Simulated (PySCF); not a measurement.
CH₇FSeSi₂.
SMILES with atom numbers: `[F:1][CH2:2][SiH2:3][Se:4][SiH3:5]` (hydrogens: H6, H7 on C2; H8, H9 on Si3; H10, H11, H12 on Si5)

Computed with PySCF at PBE0/pcSseg-1 and CAM-B3LYP/def2-SVPD, non-relativistic, on one gas-phase PBE0-D3(BJ)/def2-SVP geometry that isn't relaxed in the solvent. The solvent is an IEF-PCM continuum (van der Waals radii × 1.2). The model holds no explicit solvent molecules, cavitation or dispersion. Spin–orbit coupling is left out although an atom past zinc is present.

Gas phase at PBE0/pcSseg-1: HOMO -7.04 eV, LUMO -0.23 eV, dipole 1.68 D.

What does the continuum do to the energy, the frontier levels and the dipole at PBE0/pcSseg-1 in dimethylsulfoxide?

| solvent | ε | E(solvent) − E(gas) (kJ/mol) | polarisation term (kJ/mol) | distortion of the solute (kJ/mol) | HOMO (eV) | LUMO (eV) | dipole (D) |
| --- | --- | --- | --- | --- | --- | --- | --- |
| dimethylsulfoxide | 46.83 | -13.00 | -15.09 | 2.09 | -7.09 | -0.12 | 2.28 |

The polarisation term is half the interaction of the solute with the surface charges that it induces; the rest is the cost of distorting the solute's density. The sum is the electrostatic part of solvation alone.

Which radius a makes the point-dipole formula ΔE = −[(ε − 1)/(2ε + 1)]·μ²/a³ give the value in dimethylsulfoxide, with the gas-phase dipole?

μ = 0.661 au and |ΔE| = 0.00495 Eh give a = 1.85 Å; the farthest nucleus lies 3.59 Å from the centroid of the nuclei, so such a sphere wouldn't even hold the nuclei. The formula assumes a rigid point dipole at the centre of a sphere.

Which IAO charges (PBE0/pcSseg-1) respond most in dimethylsulfoxide (means over atoms taken as equivalent)?

| atoms | environment | gas (e) | solvent (e) | change |
| --- | --- | --- | --- | --- |
| Se4 | selenium bonded to 2 Si | -0.324 | -0.354 | -0.030 |
| F1 | alkyl fluorine | -0.316 | -0.330 | -0.014 |
| H6/H7 | methylene hydrogen | +0.151 | +0.164 | +0.013 |
| Si3 | SiH2 silicon | +0.618 | +0.626 | +0.008 |
| H8/H9 | Si–H hydrogen | -0.104 | -0.100 | +0.004 |
| C2 | sp3 C–F carbon | -0.240 | -0.243 | -0.003 |

Which Mayer bond orders change most in dimethylsulfoxide?

| bond | length (Å) | gas | solvent | change |
| --- | --- | --- | --- | --- |
| Si3–Se4 | 2.277 | 0.970 | 0.934 | -0.036 |
| F1–C2 | 1.384 | 0.844 | 0.825 | -0.019 |
| C2–Si3 | 1.901 | 0.897 | 0.906 | +0.009 |
| Se4–Si5 | 2.296 | 0.904 | 0.898 | -0.006 |
| Si3–H9 | 1.493 | 0.935 | 0.941 | +0.006 |
| Si5–H10 | 1.492 | 0.929 | 0.933 | +0.004 |
| C2–H6 | 1.104 | 0.941 | 0.937 | -0.004 |
| C2–H7 | 1.105 | 0.943 | 0.940 | -0.003 |

Gas phase at CAM-B3LYP/def2-SVPD: HOMO -8.25 eV, LUMO 0.49 eV, dipole 1.55 D.

What does the continuum do to the energy, the frontier levels and the dipole at CAM-B3LYP/def2-SVPD in dimethylsulfoxide?

```csv
solvent,ε,E(solvent) − E(gas) (kJ/mol),polarisation term (kJ/mol),distortion of the solute (kJ/mol),HOMO (eV),LUMO (eV),dipole (D)
dimethylsulfoxide,46.83,-12.48,-14.73,2.25,-8.28,0.56,2.16
```

How does the static polarisability (CAM-B3LYP/def2-SVPD, frozen core, with the continuum's full static response) change?

```tsv
medium	isotropic (au)	principal values (au)	⟨r²⟩ of the electrons (bohr²)
gas	97.0	82.3, 95.4, 113.4	1151.4
dimethylsulfoxide	136.5	120.7, 135.7, 153.0	1150.6
```

The isotropic value in dimethylsulfoxide is 1.41 times the gas-phase one; no cavity-field correction is applied. ⟨r²⟩ is taken about the centre of nuclear charge.

The values belong to the conformer `[F:1][CH2:2][SiH2:3][Se:4][SiH3:5]`: F1–C2–Si3–Se4 -62°, C2–Si3–Se4–Si5 55°.

Wall times with 12 atoms in the input: PBE0/pcSseg-1 NMR shielding (2 runs), 20 to 25 s each; TDDFT CAM-B3LYP/def2-SVPD (2 runs), 33 to 77 s each. They ran on one thread of Arm Neoverse V2. The times give a sense of scale, and aren't a controlled comparison. The hosts were shared, so the times are rough.
